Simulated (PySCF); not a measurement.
HF₂O (SMILES F[OH+]F), charge +1, singlet, at a GFN2-xTB geometry; BLYP/6-31+G*, TDA in PySCF.

The PySCF input:
```python
from pyscf import gto, scf, dft, tdscf

mol = gto.Mole()
mol.atom = '''
    F    -0.02102198    1.09099780   -0.29497178
    O     0.15918872    0.00284033    0.49466221
    F    -0.05000597   -1.09574117   -0.27308818
    H    -0.63425824    0.01996772    1.15524200
'''
mol.basis = '6-31+g*'
mol.charge = 1
mol.verbose = 3
mol.build()

mf = dft.RKS(mol)
mf.xc = 'blyp'
mf.kernel()
td = mf.TDA()
td.nstates = 10
td.kernel()
td.analyze()
```

It wrote (shortened):

```
converged SCF energy = -274.838049138818
Excitation energies (eV)
[ 5.23353384  6.1247665   6.8477214   7.01964402  7.18775705  7.49221562
  7.76225379  9.22070273  9.27268984 10.35619745]

** Singlet excitation energies and oscillator strengths **
Excited State   1:      5.23353 eV    236.90 nm  f=0.0003
Excited State   2:      6.12477 eV    202.43 nm  f=0.0017
Excited State   3:      6.84772 eV    181.06 nm  f=0.0005
Excited State   4:      7.01964 eV    176.62 nm  f=0.0003
Excited State   5:      7.18776 eV    172.49 nm  f=0.0167
Excited State   6:      7.49222 eV    165.48 nm  f=0.0016
Excited State   7:      7.76225 eV    159.73 nm  f=0.0003
Excited State   8:      9.22070 eV    134.46 nm  f=0.0881
Excited State   9:      9.27269 eV    133.71 nm  f=0.0242
Excited State  10:     10.35620 eV    119.72 nm  f=0.0101
```
